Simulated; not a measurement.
Removal energies from the flerovium ion Fl24+, [Hg] 5f(5/2: 6, 7/2: 4), by Delta-SCF beside the eigenvalue of the level emptied. All-electron calculation, Dirac Kohn-Sham, relativistic LDA (MacDonald-Vosko exchange, VWN5 correlation), spin-unpolarised, spherical densities, finite nucleus; Fermi nuclear charge, rms radius of each element as measured or else 0.836 A^(1/3) + 0.57 fm. Program: a radial shooting solver on a logarithmic mesh with Libxc functionals. Sub-shells are occupied by j as written (lower j first in brackets).

removed from                                  final configuration  Delta-SCF (eV)  -eigenvalue (eV)
5f7/2                                     [Hg] 5f(5/2: 6, 7/2: 3)          631.63            613.92
5f5/2                                     [Hg] 5f(5/2: 5, 7/2: 4)          640.90            622.96
6s1/2                       [Xe] 4f14 5d10 5f(5/2: 6, 7/2: 4) 6s1          663.77            649.69
5d5/2         [Xe] 4f14 5d(3/2: 4, 5/2: 5) 5f(5/2: 6, 7/2: 4) 6s2          842.14            823.16

Cost: 5 timed runs behind this took 0.17 s of wall time each, on one thread (processor not recorded).
